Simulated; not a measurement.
`C[SiH](F)Br` + `N[SiH2]O[SiH](N)F` → `N[SiH2][SiH](F)Br` + `CO[SiH](N)F`  (redistribution)

Program: an electronic-structure code. Geometries: PBE0-D4/def2-TZVP. ΔE: electronic, gas phase. CCSD(T)/CBS adds triple-zeta CCSD(T) − MP2 to the extrapolated MP2 energy (def2 sets, frozen cores). For Br outer-core shells are correlated without core-valence functions, which leaves a few kJ/mol of doubt a bond. Scalar relativity is left out up to krypton. One conformer a species, not always the lowest.

```
            species  CCSD(T)/CBS(def2) energy (Eh)
      `C[SiH](F)Br`                    -3002.78099
`N[SiH2]O[SiH](N)F`                     -866.98850
`N[SiH2][SiH](F)Br`                    -3309.11807
      `CO[SiH](N)F`                     -560.55584
```

Problem. Work out ΔE.

Solution. ΔE = (-3309.11807) + (-560.55584) − (-3002.78099) − (-866.98850) = 0.09558 Eh = +2.60 eV.

Largest T1 diagnostic among the species: 0.011.

From PBE to PBE0 (25 % exact exchange), in def2-TZVPP and without D4, ΔE moves by +0.12 eV.

Wall times of runs on species here: PBE0-D4/def2-TZVP vibrational analysis (2 runs), 87 s to 1.7 min each. They ran on 4 threads of Intel Xeon Platinum 8259CL (where recorded). Some shared hosts; development build.
